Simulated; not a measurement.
Results of a calculation; reference values are marked as such.
Trend from Hf2+ to Rn2+: ionisation energy by Delta-SCF between NIST ground configurations, and size. Level of theory: non-relativistic Kohn-Sham, r2SCAN, spin-polarised, spherical densities, point nucleus; open shells are filled with parallel spins first (spin-orbit coupling, left out, can overturn this in heavy ions); meta-GGA in the generalised Kohn-Sham scheme (a radial shooting solver on a logarithmic mesh with Libxc functionals).

species       configuration  configuration of the ion  IE (eV)  NIST (eV)       kind  r at 0.001 e/bohr^3 (bohr)
Hf2+          [Xe] 4f14 5d2             [Xe] 4f14 5d1   22.862      22.55     theory                        3.64
Ta2+          [Xe] 4f14 5d3             [Xe] 4f14 5d2   25.155         23     theory                        3.66
W2+           [Xe] 4f14 5d4             [Xe] 4f14 5d3   27.353       26.0  semi-emp.                        3.64
Re2+          [Xe] 4f14 5d5             [Xe] 4f14 5d4   29.493         27     theory                        3.60
Os2+          [Xe] 4f14 5d6             [Xe] 4f14 5d5   27.015         25     theory                        3.57
Ir2+          [Xe] 4f14 5d7             [Xe] 4f14 5d6   29.658         28     theory                        3.53
Pt2+          [Xe] 4f14 5d8             [Xe] 4f14 5d7   32.048         29     theory                        3.49
Au2+          [Xe] 4f14 5d9             [Xe] 4f14 5d8   34.338         30     theory                        3.43
Hg2+         [Xe] 4f14 5d10             [Xe] 4f14 5d9   36.577      34.49       exp.                        3.38
Tl2+     [Xe] 4f14 5d10 6s1            [Xe] 4f14 5d10   26.125     29.852       exp.                        3.73
Pb2+                   [Hg]        [Xe] 4f14 5d10 6s1   27.844     31.937       exp.                        3.89
Bi2+               [Hg] 6p1                      [Hg]   23.185     25.571       exp.                        4.08
Po2+               [Hg] 6p2                  [Hg] 6p1   25.997         27  semi-emp.                        4.13
At2+               [Hg] 6p3                  [Hg] 6p2   28.534      26.58  semi-emp.                        4.11
Rn2+               [Hg] 6p4                  [Hg] 6p3   27.876         29  semi-emp.                        4.09

Reference values: NIST Atomic Spectra Database (exp. = measured, semi-emp. = semi-empirical, theory = theoretical value adopted there). Relativity is left out here, which matters for elements this heavy. Open shells are spherical and high-spin; term and fine-structure splittings are not resolved.

Timing: 30 timed runs behind this took 0.25 to 0.34 s of wall time each (median 0.3 s), on one thread (processor not recorded).
